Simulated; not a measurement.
The numbers below are computed, except where a source is named.
Q: Species: Am XVI. Configuration: [Hg]. Level of theory: scalar-relativistic Kohn-Sham, PBE, spin-polarised, spherical densities, finite nucleus; Fermi nuclear charge, rms radius 5.9048 fm (a radial shooting solver on a logarithmic mesh with Libxc functionals). Some entries of the table are withheld. Estimate them.

orbital,occ.,eigenvalue (eV),<r> (bohr)
1s,2,-125677.9,0.01301
2s,2,-24018.59,0.05460
2p,6,-19787.84,(1)
3s,2,-6335.062,0.1409
3p,6,-5168.979,0.1458
3d,10,-4203.460,0.1329
4s,2,-1847.011,0.3038
4p,6,-1465.858,0.3284
4d,10,-1098.620,0.3398
4f,14,-716.3758,0.3324
5s,2,-620.6318,0.6194
5p,6,(2),0.6915
5d,10,-371.2613,0.7812
6s,2,-280.2268,1.179
6p,0,-237.5354,1.321
7s,0,-162.3537,1.949

A: 
(1) 2p <r> (bohr): 0.05132
(2) 5p eigenvalue (eV): -498.0168

The run behind this took 0.23 s of wall time on one thread (processor not recorded).
